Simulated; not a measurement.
The berkelium ion Bk3+, 94 electrons, occupied as [Hg] 5f8 6p4 6f2 (not the ground configuration).

All-electron calculation, Dirac Kohn-Sham, LDA (Slater exchange, Perdew-Wang correlation), spin-unpolarised, spherical densities, finite nucleus; open shells fill j = l - 1/2 first; Fermi nuclear charge, rms radius 5.82 fm (estimated from 0.836 A^(1/3) + 0.57 fm). Program: a radial shooting solver on a logarithmic mesh with Libxc functionals.

Energy parts (eV):
| part | energy |
|---|---|
| total | -875630.50 |
| kinetic | 1103685.64 |
| electron-nucleus | -2285868.40 |
| Hartree | 320464.48 |
| exchange-correlation | -13912.22 |

Orbitals (lengths in bohr, moments of r in powers of bohr; <r^-3> diverges for s and p1/2; r(max) is where P^2 peaks; r(90%) holds 90 % of the orbital's charge):
orbital  occ.  eigenvalue (eV)    r(max)  r(90%)  <r^-3>
1s1/2       2        -131647.0  0.007368  0.0235       -
2s1/2       2        -25130.46   0.04474  0.0827       -
2p1/2       2        -24318.65   0.03138  0.0712       -
2p3/2       4        -19327.67   0.04099  0.0858   42880
3s1/2       2        -6480.661    0.1267   0.201       -
3p1/2       2        -6101.594    0.1167   0.193       -
3p3/2       4        -4935.850    0.1357   0.220   10880
3d3/2       4        -4331.480    0.1038   0.196    1949
3d5/2       6        -4102.192    0.1088   0.203    1451
4s1/2       2        -1730.670    0.2811   0.421       -
4p1/2       2        -1555.474    0.2762   0.422       -
4p3/2       4        -1243.217    0.3125   0.475    2957
4d3/2       4        -963.6897    0.2993   0.479   503.1
4d5/2       6        -907.3449    0.3095   0.494   363.7
4f5/2       6        -538.7588    0.2596   0.492   92.83
4f7/2       8        -523.4254    0.2640   0.499   86.24
5s1/2       2        -425.1076    0.5752   0.849       -
5p1/2       2        -353.8852    0.5881   0.884       -
5p3/2       4        -274.7987    0.6615   0.998   744.9
5d3/2       4        -169.9753    0.7049    1.12   107.4
5d5/2       6        -158.1823    0.7284    1.16   76.30
6s1/2       2         -94.4164     1.204    1.84       -
6p1/2       2         -72.5321     1.297    2.03       -
6p3/2       2         -58.4636     1.483    2.33   128.9
5f5/2       6         -45.0488    0.8815    1.74   10.49
5f7/2       2         -43.3984    0.8987    1.78   9.519
6d3/2       0         -32.5376     1.853    3.09   12.61
6d5/2       0         -31.1647     1.923    3.20   8.917
7s1/2       0         -29.7541     2.653    3.99       -
6f5/2       2         -13.0821     3.585    5.82  0.7057
6f7/2       0         -12.9697     3.633    5.88  0.6715

The highest occupied level is 6f5/2 at -13.082 eV. The configuration is held as typed, so some empty levels lie below it. Summed over all electrons, <r^2> = 77.42 bohr^2, which gives a Langevin (diamagnetic) susceptibility term of -61.3 x 10^-6 cm^3/mol.

The calculation behind this needed 0.3 s on one thread of Arm Neoverse N1. The host was shared with other jobs, which can slow a run.
